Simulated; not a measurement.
Question: Neutral moscovium, [Rn] 5f14 6d10 7s2 7p3. All-electron calculation, non-relativistic Kohn-Sham, r2SCAN, spin-polarised, spherical densities, point nucleus; meta-GGA in the generalised Kohn-Sham scheme. Program: a radial shooting solver on a logarithmic mesh with Libxc functionals. Every spin shell is full or empty, so the densities are truly spherical. Functionals are evaluated on that one density, not self-consistently. Rank these orbital-free kinetic functionals by their error against the exact value of the orbitals, and give that value: Thomas-Fermi, von Weizsacker, TF + vW, TF + vW/9, LC94, revAPBEK, Pearson, LKT, DePristo-Kress.

Answer: Exact: 43583.2 hartree. From best to worst, with 100 (|E| - |E exact|)/|E exact| (equal figures are ties): LC94 +0.04, revAPBEK +0.16, DePristo-Kress -0.20, TF + vW/9 -0.62, Pearson -0.73, Thomas-Fermi -4.10, LKT +13.90, TF + vW +27.23, von Weizsacker -68.67.

The run behind this took 0.32 s of wall time on one thread (processor not recorded).
